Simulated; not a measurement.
C3H7BO, SMILES `BC1(O)CC1`. The species carries charge 0 and has multiplicity 1.

| atom | x (Å) | y (Å) | z (Å) |
| --- | --- | --- | --- |
| B1 | -0.294 | 0.097 | 1.324 |
| C2 | -0.504 | -0.471 | -0.050 |
| O3 | -1.618 | -0.252 | -0.805 |
| C4 | 0.695 | -0.758 | -0.842 |
| C5 | 0.710 | 0.653 | -0.291 |
| H6 | -1.146 | 0.826 | 1.754 |
| H7 | 0.598 | -0.281 | 2.022 |
| H8 | -2.288 | 0.132 | -0.229 |
| H9 | 0.540 | -0.883 | -1.907 |
| H10 | 1.434 | -1.420 | -0.408 |
| H11 | 1.533 | 0.911 | 0.361 |
| H12 | 0.339 | 1.444 | -0.929 |

Give the diagnostics of a CCSD(T)/def2-TZVPP run (frozen core). (Estimate.)

The program gave: T1 = 0.0108, largest single amplitude 0.012, largest double 0.016, (T) share of the correlation energy 4.1 %, 9 CCSD cycles. The RHF solution is stable towards an unrestricted one. T1 lies under the customary mark of 0.02 for closed shells.
